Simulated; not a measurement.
`C[O][Zn][NH2]` + HBr → `[NH2][Zn][Br]` + CH₃OH  (ligand exchange at a Zn–O bond)

Program: an electronic-structure code. Geometries: PBE0-D4/def2-TZVP. ΔE: electronic, gas phase. CBS: MP2 limit from def2 TZ/QZ plus the TZ coupled-cluster correction, frozen cores. This one scheme is used for every species. Functionals use def2-TZVPP. B3LYP here is the variant with VWN-RPA as its local correlation; programs differ in this. HSE06 is defined as in plane-wave codes. For Br outer-core shells are correlated without core-valence functions, which leaves a few kJ/mol of doubt a bond. Scalar relativity is left out up to krypton. Each species was taken in one conformer, which may not be the lowest.

`C[O][Zn][NH2]`:

Cartesian coordinates in Å:
```
C -1.889 0.427 -0.159
O -0.743 0.182 -0.922
Zn 0.869 -0.190 -0.295
N 2.592 -0.583 0.093
H -2.175 -0.429 0.469
H -2.727 0.626 -0.837
H -1.786 1.302 0.498
H 2.751 -1.464 0.562
H 3.107 0.129 0.591
```

HBr:

Z-matrix (Å, degrees):
```
Br
H 1 1.420
```

`[NH2][Zn][Br]`:

Cartesian coordinates in Å:
```
N -0.315 -0.214 0.927
Zn 0.039 0.208 -0.803
Br 0.296 0.749 -2.952
H -0.086 -1.158 1.206
H 0.066 0.415 1.621
```

CH₃OH:

Cartesian coordinates in Å:
```
C -0.021 -0.313 0.169
O 0.543 0.922 -0.208
H 0.677 -0.784 0.862
H -0.160 -0.987 -0.685
H -0.983 -0.194 0.683
H -0.055 1.355 -0.822
```

| level | ΔE (kJ/mol) | difference from CCSD(T)/CBS |
| --- | --- | --- |
| LDA (SPW92) | -107.1 | 16.2 |
| PBE-D4 | -112.2 | 11.1 |
| revPBE-D4 | -110.6 | 12.7 |
| BLYP-D4 | -104.6 | 18.7 |
| B97M-V | -113.9 | 9.4 |
| PBE0-D4 | -125.4 | -2.1 |
| B3LYP-D4 | -116.4 | 6.9 |
| r2SCAN0-D4 | -128.2 | -4.9 |
| HSE06-D4 | -125.8 | -2.5 |
| BHLYP-D4 | -130.6 | -7.3 |
| CAM-B3LYP-D4 | -115.4 | 7.9 |
| ωB97X-V | -120.1 | 3.2 |
| ωB97M-V | -122.7 | 0.6 |
| B2PLYP | -116.7 | 6.6 |
| PBE-QIDH | -127.3 | -4.0 |
| PBE | -113.2 | 10.1 |
| revPBE | -114.9 | 8.4 |
| r2SCAN | -117.4 | 5.9 |
| PBE0 | -126.3 | -3.0 |
| B3LYP | -117.9 | 5.4 |
| r2SCANh | -122.1 | 1.2 |
| r2SCAN0 | -128.6 | -5.3 |
| HSE06 | -126.6 | -3.3 |
| BHLYP | -130.8 | -7.5 |
| CAM-B3LYP | -116.2 | 7.1 |
| LC-ωPBE | -119.3 | 4.0 |
| RPA@PBE/def2-TZVPP | -105.2 | 18.1 |
| HF/def2-SVP | -141.6 | -18.3 |
| MP2/def2-SVP | -116.2 | 7.1 |
| CCSD/def2-SVP | -116.3 | 7.0 |
| CCSD(T)/def2-SVP | -113.6 | 9.7 |
| HF/def2-TZVPP | -148.8 | -25.5 |
| SCS-MP2/def2-TZVPP | -114.7 | 8.6 |
| CCSD/def2-TZVPP | -119.4 | 3.9 |
| CCSD(T)/def2-TZVPP | -115.4 | 7.9 |
| MP2/def2-QZVPP | -119.0 | 4.3 |
| SCS-MP2/def2-QZVPP | -118.5 | 4.8 |
| HF/CBS(def2) | -147.1 | -23.8 |
| MP2/CBS(def2) | -122.8 | 0.5 |
| CCSD/CBS(def2) | -127.2 | -3.9 |
| CCSD(T)/CBS | -123.3 | 0 |

Largest T1 diagnostic among the species: 0.016.

From PBE to PBE0 (25 % exact exchange), in def2-TZVPP and without D4, ΔE moves by −13.1 kJ/mol. At CCSD(T), def2-SVP lies +9.7 kJ/mol from the extrapolated value and def2-TZVPP +7.9 kJ/mol.

CCSD(T)/CBS has its own doubt, a few kJ/mol and more with outer-core shells, so smaller differences from it don't rank the levels.

Wall times of runs on species here (2 to 9 atoms): CCSD(T)/def2-SVP single point (2 runs), 0.45 to 0.55 s each on 2 threads; BLYP-D4/def2-TZVPP single point (4 runs), 0.44 to 1.9 s each on 2 to 4 threads; PBE-D4/def2-TZVPP single point (4 runs), 0.55 to 2.9 s each on 2 to 4 threads; wB97X-V/def2-TZVPP single point (4 runs), 1.1 to 8.5 s each on 2 to 4 threads; wB97M-V/def2-TZVPP single point (4 runs), 1.5 to 13 s each on 2 to 4 threads; CCSD(T)/def2-QZVPP single point (2 runs), 6.5 to 87 s each on 2 threads. They ran on AMD EPYC 7R13 or AMD EPYC 9R45 (where recorded). Some hosts were shared, so the times are rough. The program was a development build.
